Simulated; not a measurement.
`[NH2][Zn][CH2]C=O` + CH₃SH → `C[S][Zn][NH2]` + `CC=O`  (ligand exchange at a Zn–C bond)

Computed with an electronic-structure code on PBE0-D4/def2-TZVP structures; ΔE is electronic, products minus reactants. CCSD(T)/CBS is the MP2 limit (def2-TZVPP, def2-QZVPP) plus CCSD(T) − MP2 in def2-TZVPP, frozen cores. This one scheme is used for every species. Functionals use def2-TZVPP. Scalar relativity is left out up to krypton. One conformer a species, not always the lowest.

(1) Is it downhill or uphill in electronic energy at CCSD(T)/CBS, and by how much? (An estimate is asked.)

(2) What do these levels give: ωB97X-V, MP2/def2-TZVPP, CCSD/def2-TZVPP, MP2/def2-QZVPP, HF/CBS(def2), CCSD/CBS(def2)? (Best estimate.)

Largest T1 diagnostic among the species: 0.016.

## Answers

(1) The program gave: Downhill: ΔE = -82.1 kJ/mol.

(2) Computed: ωB97X-V -79.6, MP2/def2-TZVPP -74.0, CCSD/def2-TZVPP -77.1, MP2/def2-QZVPP -78.4, HF/CBS(def2) -94.8, CCSD/CBS(def2) -84.2 kJ/mol.

From PBE to PBE0 (25 % exact exchange), in def2-TZVPP and without D4, ΔE moves by −3.7 kJ/mol. In def2-TZVPP, CCSD(T) changes the Hartree–Fock value by +18.7 kJ/mol (the triples alone add +2.1 kJ/mol) and MP2 changes it by +19.6 kJ/mol.

Wall-clock times of runs on species here (6 to 10 atoms): PBE0-D4/def2-TZVPP single point (4 runs), 0.35 to 3.1 s each; PBE0-D4/def2-TZVP relaxation (4 runs), 2.7 to 47 s each. They ran on 4 threads of various AMD EPYC, Arm Neoverse and Intel Xeon processors. The hosts were shared, and the program was a development build.
